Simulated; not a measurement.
Reactions of CH₃BOSe (`B[Se]C=O`).

Gas-phase electronic energies from the program, PBE0-D4/def2-TZVP geometries. CCSD(T)/CBS is the MP2 limit (def2-TZVPP, def2-QZVPP) plus CCSD(T) − MP2 in def2-TZVPP, frozen cores. This one scheme is used for every species. DFT in def2-TZVPP. For Ga, Ge, Se outer-core shells are correlated without core-valence functions, which leaves a few kJ/mol of doubt a bond. Scalar relativity is left out up to krypton. One conformer a species, not always the lowest. Close contacts that the SMILES don't draw, and that count in the energies: Ga···O 2.32 Å in `C[CH](O)[GaH2]`.

```json
{"reaction": "`B[Se]C=O` + `O[SiH3]` → `BO[SiH3]` + `O=C[SeH]`", "B2PLYP (eV)": "-0.53", "MP2/CBS(def2) (eV)": "-0.41", "ωB97M-V (eV)": "-0.53", "HF/CBS(def2) (eV)": "-0.71", "CCSD(T)/CBS(def2) (eV)": "-0.45"}
{"reaction": "`B[Se]C=O` + `C[CH](O)[GaH2]` → `B[Se]C(C)O` + `O=[CH][GaH2]`", "B2PLYP (eV)": "0.22", "MP2/CBS(def2) (eV)": "0.24", "ωB97M-V (eV)": "0.19", "HF/CBS(def2) (eV)": "0.01", "CCSD(T)/CBS(def2) (eV)": "0.21"}
{"reaction": "`B[Se]C=O` + `CCO` → `CCOC=O` + `B[SeH]`", "B2PLYP (eV)": "-0.56", "MP2/CBS(def2) (eV)": "-0.50", "ωB97M-V (eV)": "-0.61", "HF/CBS(def2) (eV)": "-0.75", "CCSD(T)/CBS(def2) (eV)": "-0.54"}
{"reaction": "`B[Se]C=O` + `F[SiH2]O[SiH3]` → `B[Se][SiH2]F` + `O=CO[SiH3]`", "B2PLYP (eV)": "0.46", "MP2/CBS(def2) (eV)": "0.43", "ωB97M-V (eV)": "0.35", "HF/CBS(def2) (eV)": "0.44", "CCSD(T)/CBS(def2) (eV)": "0.42"}
{"reaction": "`B[Se]C=O` + `C1CO1` → `BC1CO1` + `O=C[SeH]`", "B2PLYP (eV)": "0.81", "MP2/CBS(def2) (eV)": "0.88", "ωB97M-V (eV)": "0.78", "HF/CBS(def2) (eV)": "0.76", "CCSD(T)/CBS(def2) (eV)": "0.86"}
{"reaction": "`B[Se]C=O` + `F[SiH3]` → `B[Se][SiH2]F` + `C=O`", "B2PLYP (eV)": "-0.53", "MP2/CBS(def2) (eV)": "-0.65", "ωB97M-V (eV)": "-0.62", "HF/CBS(def2) (eV)": "-0.72", "CCSD(T)/CBS(def2) (eV)": "-0.64"}
{"reaction": "`B[Se]C=O` + `OC(F)(F)F` → `O=COC(F)(F)F` + `B[SeH]`", "B2PLYP (eV)": "0.02", "MP2/CBS(def2) (eV)": "0.08", "ωB97M-V (eV)": "-0.05", "HF/CBS(def2) (eV)": "-0.20", "CCSD(T)/CBS(def2) (eV)": "0.02"}
{"reaction": "`B[Se]C=O` + `O[SiH2][GeH3]` → `BO[SiH2][GeH3]` + `O=C[SeH]`", "B2PLYP (eV)": "-0.53", "MP2/CBS(def2) (eV)": "-0.43", "ωB97M-V (eV)": "-0.55", "HF/CBS(def2) (eV)": "-0.68", "CCSD(T)/CBS(def2) (eV)": "-0.47"}
{"reaction": "`B[Se]C=O` + GeH₄ → `O=C[Se][GeH3]` + BH₃", "B2PLYP (eV)": "0.35", "MP2/CBS(def2) (eV)": "0.30", "ωB97M-V (eV)": "0.33", "HF/CBS(def2) (eV)": "0.19", "CCSD(T)/CBS(def2) (eV)": "0.35"}
{"reaction": "`B[Se]C=O` + `C=CS[SiH3]` → `B[Se]C=C` + `O=CS[SiH3]`", "B2PLYP (eV)": "-0.21", "MP2/CBS(def2) (eV)": "-0.23", "ωB97M-V (eV)": "-0.23", "HF/CBS(def2) (eV)": "-0.19", "CCSD(T)/CBS(def2) (eV)": "-0.22"}
```

Largest T1 diagnostic: 0.017, for `O=[CH][GaH2]`.

Wall-clock times of runs on species here (4 to 12 atoms): PBE0-D4/def2-TZVPP single point (27 runs), 0.35 to 7 s each on 2 to 4 threads; B97M-V/def2-TZVPP single point (22 runs), 1.1 to 17 s each on 2 to 4 threads; CCSD(T)/def2-QZVPP single point (5 runs), 4.6 s to 3.2 min each on 2 threads; MP2/def2-QZVPP single point (22 runs), 4.2 to 38 s each on 2 to 4 threads, plus one NVIDIA H100 GPU for one of the runs; CCSD(T)/def2-TZVPP single point (27 runs), 0.85 s to 5.7 min each on 2 to 4 threads, plus one NVIDIA H100 GPU for one of the runs; PBE0-D4/def2-TZVP vibrational analysis (22 runs), 3.5 s to 3.6 min each on 2 to 4 threads, plus one NVIDIA H100 GPU for one of the runs. They ran on various AMD EPYC, Arm Neoverse and Intel Xeon processors (where recorded). Some hosts and some GPUs were shared, and the program was a development build.
